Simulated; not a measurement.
CH4BI (`BCI`). Total charge 0; spin multiplicity 1. I takes the def2 core potential.

Cartesian coordinates in Å:
```
B 0.2479 -0.1186 0.8242
C 0.0732 0.4241 -0.6159
I -1.2962 -1.2680 -0.7762
H 1.1193 -0.9032 1.0519
H -0.4488 0.3049 1.6970
H 0.8347 0.2549 -1.3714
H -0.5301 1.3059 -0.8096
```

(1) List the harmonic frequencies (cm⁻¹, unscaled) at PBE0-D4/def2-TZVP. (Estimate.)

(2) Is this a minimum?

(3) Give the ideal-gas thermochemistry at 298.15 K and 1 bar (rigid rotor, harmonic oscillator; point group Cs, symmetry number 1).

(4) And at 400, 500, 600, 800 and 1000 K?

(5) Rotational constants (cm⁻¹)?

Results:

(1) The calculation gave: 244, 484, 550, 667, 913, 936, 1002, 1054, 1068, 1224, 1453, 2590, 2679, 3139, 3222.

(2) Yes, all 15 modes are real.

(3) Zero-point energy 127.0 kJ/mol; H(298) − E = 140.2 kJ/mol; entropy 289.7 J/(mol·K), of which translation 171.7, rotation 101.7, vibration 16.4; G(298) − E = 53.8 kJ/mol.

(4) 
```tsv
T (K)	H − E (kJ/mol)	S (J/mol/K)	G − E (kJ/mol)
400	147.4	310.6	23.2
500	155.8	329.2	-8.8
600	165.2	346.4	-42.6
800	186.3	376.6	-115.0
1000	209.8	402.7	-193.0
```

(5) 0.7031, 0.1468, 0.1285.

Wall-clock times of runs on this molecule (7 atoms): PBE0-D4/def2-TZVP relaxation, 13 s; PBE0-D4/def2-TZVP vibrational analysis, 66 s. They ran on 2 threads of Arm Neoverse V2. The hosts were shared with other jobs. The program was a development build.
